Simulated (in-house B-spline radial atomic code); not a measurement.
Configurations of the lawrencium ion Lr⁶⁺, with energies counted from [Rn] 5f11. Method: Dirac-Hartree-Fock, average of configuration, Fermi nucleus of rms radius 5.94651 fm. Calculated with a B-spline radial code for spherical atoms. Energies include first-order Breit, QED and recoil terms.

Occupations are held fixed; configurations that lie above the ionisation limit could autoionise.

```csv
configuration,E - E(ref) (eV),highest orbital,its <r> (bohr)
[Rn] 5f10 7p1,50.291,7p3/2,2.883
[Rn] 5f10 7d1,64.06,7d5/2,3.569
[Rn] 5f10 10s1,84.714,10s1/2,8.604
[Xe] 4f14 5d10 5f11 6s2 6p5 6g1,93.498,6g7/2,5.927
[Xe] 4f14 5d10 5f11 6s2 6p5 10s1,95.928,10s1/2,8.631
[Xe] 4f14 5d10 5f11 6s2 6p5 9g1,104.08,9g7/2,15.26
[Xe] 4f14 5d9 5f11 6s2 6p6 7s1,198.91,7s1/2,2.335
[Xe] 4f14 5d9 5f11 6s2 6p6 10s1,245.81,10s1/2,8.596
```

Task: Order these further configurations by energy, lowest first.
A. [Rn] 5f10 7g1
B. [Rn] 5f10 9g1
C. [Xe] 4f14 5d10 5f11 6s2 6p5 8s1
D. [Rn] 5f10 8s1
E. [Xe] 4f14 5d9 5f11 6s2 6p6 6g1

Result: D (65.197 eV), C (76.546 eV), A (87.326 eV), B (92.897 eV), E (243.4 eV).

Task: How far above the reference does [Xe] 4f14 5d9 5f11 6s2 6p6 9s1 lie?

Result: 238.84 eV; its least bound orbital is 9s1/2 with <r> = 6.093 bohr.

Task: How far above the reference does [Xe] 4f14 5d9 5f11 6s2 6p6 10p1 lie?

Result: 247.6 eV; its least bound orbital is 10p3/2 with <r> = 9.672 bohr.

Task: How far above the reference does [Xe] 4f14 5d10 5f11 6s2 6p5 10g1 lie?

Result: 105.7 eV; its least bound orbital is 10g7/2 with <r> = 19.25 bohr.

Cost: 17 timed runs behind this needed 1.4 to 2.1 s of wall time each (median 1.7 s), on one thread (processor not recorded).
